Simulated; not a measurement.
Calculated with an electronic-structure code (gas phase, PBE0-D4/def2-TZVP geometries, no zero-point term in ΔE). CCSD(T)/CBS is the MP2 limit (def2-TZVPP, def2-QZVPP) plus CCSD(T) − MP2 in def2-TZVPP, frozen cores. Functionals use def2-TZVPP. Elements past krypton have def2 core potentials. For Sn outer-core shells are correlated without core-valence functions, which leaves a few kJ/mol of doubt a bond. Each species was taken in one conformer, which may not be the lowest.

Consider the ligand exchange at the Si–N bond: `O/C(F)=N/[SiH3]` + `[OH][Sn][Cl]` → `[SiH3][O][Sn][Cl]` + `N=C(O)F`.

`O/C(F)=N/[SiH3]`:

```xyz
9

O     1.319   -1.971    0.651
C     0.589   -1.064    0.018
F     0.381   -1.512   -1.215
N     0.174    0.008    0.485
Si   -0.775    1.258   -0.235
H     1.462   -1.633    1.544
H     0.009    2.516   -0.172
H    -2.009    1.413    0.574
H    -1.149    0.984   -1.649
```

`[OH][Sn][Cl]`:

Z-matrix (Å, degrees):
```
O
Sn 1 1.974
H 1 0.961 2 114.9
Cl 2 2.361 1 94.3 3 -180.0
```

`[SiH3][O][Sn][Cl]`:

Cartesian coordinates in Å:
```
Si 0.632 -0.540 -0.497
O 0.641 0.745 0.526
Sn -0.609 1.862 1.548
Cl -2.602 0.751 0.874
H -0.158 -0.243 -1.722
H 2.035 -0.832 -0.892
H 0.060 -1.744 0.163
```

`N=C(O)F`:

Z-matrix (Å, degrees):
```
C
O 1 1.323
F 1 1.325 2 108.5
N 1 1.249 2 125.5 3 -180.0
H 2 0.965 1 106.6 3 180.0
H 4 1.013 1 112.0 2 -180.0
```

| species | PBE0-D4 energy (Eh) |
| --- | --- |
| `O/C(F)=N/[SiH3]` | -559.56432 |
| `[OH][Sn][Cl]` | -750.23928 |
| `[SiH3][O][Sn][Cl]` | -1040.86002 |
| `N=C(O)F` | -268.96564 |

Task: Work out ΔE.

Result: ΔE = (-1040.86002) + (-268.96564) − (-559.56432) − (-750.23928) = -0.02206 Eh = -0.60 eV. CCSD(T)/CBS gives -0.66 eV.

Largest T1 diagnostic among the species: 0.017.

From BLYP to BHLYP (50 % exact exchange), in def2-TZVPP and without D4, ΔE moves by −0.11 eV. The D4 term adds −0.04 eV with B3LYP and −0.02 eV with PBE0; it sums over pairs of atoms, weighted by their polarisabilities, and B3LYP, whose exchange is more repulsive, gets the larger term.

B3LYP here is the variant with VWN-RPA as its local correlation; programs differ in this.

Wall times of runs on species here (4 to 9 atoms): PBE0-D4/def2-TZVPP single point (4 runs), 0.75 to 5 s each on 2 to 4 threads; MP2/def2-QZVPP single point (3 runs), 6.5 to 26 s each on 2 threads; PBE0-D4/def2-TZVP relaxation (4 runs), 6.5 s to 2.5 min each on 2 to 4 threads; CCSD(T)/def2-TZVPP single point (4 runs), 8.5 s to 2.9 min each on 2 to 4 threads; CCSD(T)/def2-QZVPP single point, 78 s on 4 threads; PBE0-D4/def2-TZVP vibrational analysis (4 runs), 16 s to 2.8 min each on 2 to 4 threads. They ran on AMD EPYC 7B13 or Arm Neoverse V2 (where recorded). Some hosts were shared, and the program was a development build.
